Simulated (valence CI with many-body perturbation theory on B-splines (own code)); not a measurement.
E1 transitions of Lv51+

Method: relativistic CI+MBPT: five valence electrons over a frozen Dirac-Fock core [Kr] 4d10 4f14, radial functions for each j: 9 s, 9 p, 8 d, 6 f, 3 g, 1 h, with the one-electron correlation potential Σ1, the two-electron term Σ2, the three-electron term Σ3, Breit, model QED; selected CI, second order for the rest (own B-spline code, finite nucleus).

No measured spectrum was set against this ion. As an estimate, large intervals hold to a few tenths of a per cent, small ones and those within an open d or f shell to about a per cent. The list stops below the first excitations out of the core. The start configuration was taken from a lighter ion of the sequence.

Lines 1 to 6 of 6 in falling wavelength, among levels below 407.55 eV, chosen from the strongest by gf and those to the six lowest levels. Wavelengths and rates use the calculated energies. Electric multipoles are in the length gauge, E1 and E2 with the static RPA response of the core. Weak lines are less certain than strong ones. Lines between different terms over intervals too small for the method are left out, as are lines whose strength nearly cancels.

Levels are named by their leading jj configuration (3d3/2^4 stands for four electrons in 3d with j = 3/2), which in mixed levels can hold well under half, so a name can repeat and another be missing.

```csv
λ vac (nm),Upper,Lower,A (s⁻¹),S (a.u.) with core polarisation,S without
13.42,(5s^2 5p1/2 5p3/2^2) J=3/2,(5s^2 5p1/2^2 5d5/2) J=5/2,1.08e+06,5.16e-06,6.47e-06
12.81,(5s^2 5p1/2 5p3/2^2) J=5/2,(5s^2 5p1/2^2 5d5/2) J=5/2,4.51e+06,2.81e-05,3.39e-05
8.031,(5s^2 5p1/2 5p3/2^2) J=3/2,(5s^2 5p1/2^2 5d3/2) J=3/2,1.33e+05,1.36e-07,2.16e-07
7.496,(5s^2 5p1/2 5p3/2^2) J=1/2,(5s^2 5p1/2^2 5d3/2) J=3/2,2.26e+07,9.39e-06,9.76e-06
6.758,(5s^2 5p1/2^2 5d3/2) J=3/2,(5s^2 5p1/2^2 5p3/2) J=3/2,6.88e+10,4.20e-02,4.68e-02
5.051,(5s^2 5p1/2^2 5d5/2) J=5/2,(5s^2 5p1/2^2 5p3/2) J=3/2,1.06e+12,4.05e-01,4.51e-01
```

Timing: the calculation behind this needed 81 s of wall time on one thread of Intel Xeon 6975P-C (Granite Rapids). The host was shared with other jobs, which can slow a run.
